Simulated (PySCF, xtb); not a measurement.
Al(H)2(NEtMe) (C3H10AlN), SMILES [N](CC)(C)[AlH2]. Other conformers were not sampled.

Harmonic wavenumbers (cm⁻¹) from GFN2-xTB run with xtb 6.7.1 at its own minimum, in rising order: 60, 84, 117, 183, 216, 261, 331, 418, 453, 586, 617, 798, 824, 928, 1020, 1064, 1076, 1106, 1181, 1214, 1291, 1329, 1397, 1404, 1456, 1472, 1490, 1500, 1501, 1797, 1801, 2871, 2882, 2899, 2931, 2956, 3020, 3036, 3042.

Q: What does PBE-D3(BJ)/def2-SVP (PySCF) give at its own minimum? (The exact figures need the calculation; the answer reports its results.)

A: 80, 183, 201, 221, 254, 276, 356, 432, 524, 546, 630, 740, 776, 896, 1016, 1048, 1066, 1100, 1185, 1205, 1298, 1322, 1345, 1387, 1400, 1405, 1415, 1430, 1441, 1879, 1892, 2901, 2904, 2962, 2971, 2994, 3042, 3062, 3063. Paired by order, the mean absolute difference is 38 cm⁻¹ and the zero-point energies are 75.2 and 75.5 kcal/mol.
